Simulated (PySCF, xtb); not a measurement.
Al(Cl)(OH)2(OH2) (AlClH4O3), SMILES O.[OH][Al]([OH])[Cl] (of its parts, which are bonded in the computed structure), neutral, multiplicity 1.

GFN2-xTB (xtb) at its own geometry gives an orbital gap of 7.12 eV and a dipole moment of 4.84 D.

The structure is a stationary point at B3LYP-D3(BJ)/def2-SVP. The structure was generated by enumeration; whether it is a known compound was not checked. The values are those of a single conformer.

### Question
What does PBE/def2-TZVP (PySCF) give? (Estimate from the structure and the level; the computed values follow.)

### Answer
gap 5.54 eV (levels -6.68 and -1.14 eV), dipole 2.85 D.
